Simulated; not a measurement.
Spin polarisation of the 5f7 shell in Am. Start: [Rn] 5f(up 3.5, down 3.5) 7s2; electrons of 5f are moved from spin down to spin up, other shells keep equal spins. Method: scalar-relativistic Kohn-Sham, r2SCAN, spin-polarised, spherical densities, finite nucleus; meta-GGA in the generalised Kohn-Sham scheme; Fermi nuclear charge, rms radius of each element as measured or else 0.836 A^(1/3) + 0.57 fm; computed with a radial shooting solver on a logarithmic mesh with Libxc functionals.

| moment (Bohr magnetons) | E - E(0) (eV) | e(5f up) (eV) | e(5f down) (eV) | 7s down minus up (eV) | 6p down minus up (eV) |
|---|---|---|---|---|---|
| 0 | 0.000 | -2.427 | -2.427 | 0.000 | 0.000 |
| 1 | -0.176 | -2.765 | -2.059 | 0.061 | 0.433 |
| 2 | -0.706 | -3.073 | -1.662 | 0.123 | 0.867 |
| 3 | -1.589 | -3.352 | -1.233 | 0.188 | 1.304 |
| 4 | -2.826 | -3.597 | -0.769 | 0.256 | 1.745 |
| 5 | -4.419 | -3.804 | -0.266 | 0.330 | 2.192 |

At moment 5 the spin-polarisation energy is -4.419 eV and the 5f exchange splitting 3.538 eV, that is 0.708 eV per Bohr magneton; E = -I m^2/4 would give I = 0.707 eV.

Timing: 7 timed runs behind this needed 0.42 to 2.3 s of wall time each (median 0.44 s), on one thread (processor not recorded).
